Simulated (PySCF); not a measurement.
$^{15}$N chemical shifts

Computational details: NMR shieldings at PBE0/pcSseg-1/GIAO, GFN2-xTB geometry, in PySCF (a single conformation, rapidly exchanging positions averaged, no relativistic terms, gas phase).

Shieldings were converted by a linear fit to measured shifts: $^{15}$N (scatter 6.3 ppm rms vs CH3NO2, solution or neat liquid). A few per cent of atoms miss by over 2 rms, more outside the fitted compound classes.

**Question.** Give the $^{15}$N shifts of `N#CC1=C[C@@H]2C=C[C@H]1C2`, `C1=NCCCC1`.

**Answer.** 
```csv
compound,environment,δ (ppm)
N#CC1=C[C@@H]2C=C[C@H]1C2,nitrile nitrogen,-84.0
C1=NCCCC1,imine nitrogen,-45.0
```

**Question.** Order these by $^{15}$N shift, lowest first.
A. C=Cc1ncpcc1C
B. C=CC=C=C/C=C/C#N
C. C=C[C@@H]1C[P@@]1(CO)=N[SiH3]

**Answer.** C (-391.8 ppm, nitrogen bonded to P, Si), B (-97.8 ppm, nitrile nitrogen), A (-62.3 ppm, pyridine-type ring nitrogen).

Timing: 5 timed runs behind this (PBE0/pcSseg-1 NMR shielding; inputs of 15 to 21 atoms) took 14 s to 2.1 min of wall time each (median 31 s), on one thread of Arm Neoverse V1 or Intel Xeon Platinum 8488C (where recorded). Some hosts were shared, so the times are rough.
